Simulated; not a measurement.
Reactions of CH7NSeSi, SMILES `C[SiH](N)[SeH]`.

Program: an electronic-structure code. Geometries: PBE0-D4/def2-TZVP. ΔE: electronic, gas phase. CBS: MP2 limit from def2 TZ/QZ plus the TZ coupled-cluster correction, frozen cores. def2 core potentials past Kr. For Br, Ga, In, Se outer-core shells are correlated without core-valence functions, which leaves a few kJ/mol of doubt a bond. Scalar relativity is left out up to krypton. One conformer a species, not always the lowest.

(1) Order these by ΔE at CCSD(T)/CBS, lowest first. (Estimate.)
A. `C[SiH](N)[SeH]` + `C#CC=C` → `C=CC#C[SeH]` + `C[SiH2]N`
B. `C[SiH](N)[SeH]` + H₂Se → `[SeH][SeH]` + `C[SiH2]N`
C. `C[SiH](N)[SeH]` + `[Cl][InH2]` → `C[SiH](N)Cl` + `[SeH][InH2]`
D. `C[SiH](N)[SeH]` + `[GaH3]` → `C[SiH](N)[GaH2]` + H₂Se
E. `C[SiH](N)[SeH]` + `CB[SiH2]S` → `C[SiH](S)[SeH]` + `CB[SiH2]N`
F. `C[SiH](N)[SeH]` + `S=C[SiH2]Br` → `S=C[SiH2][SeH]` + `C[SiH](N)Br`
G. `C[SiH](N)[SeH]` + `[OH][InH][Cl]` → `C[O][InH][Cl]` + `N[SiH2][SeH]`

Largest T1 diagnostic: 0.016, for `C[O][InH][Cl]`.

Results:

(1) C (-0.39 eV), F (-0.12 eV), E (+0.13 eV), D (+0.68 eV), B (+0.80 eV), G (+1.12 eV), A (+1.21 eV).

Wall-clock times of runs on species here: PBE0-D4/def2-TZVP vibrational analysis (16 runs), 4.5 s to 3.1 min each. They ran on 2 to 4 threads of various AMD EPYC and Arm Neoverse processors (where recorded), plus one NVIDIA H100 GPU for one of the runs. Some shared hosts and GPUs; development build.
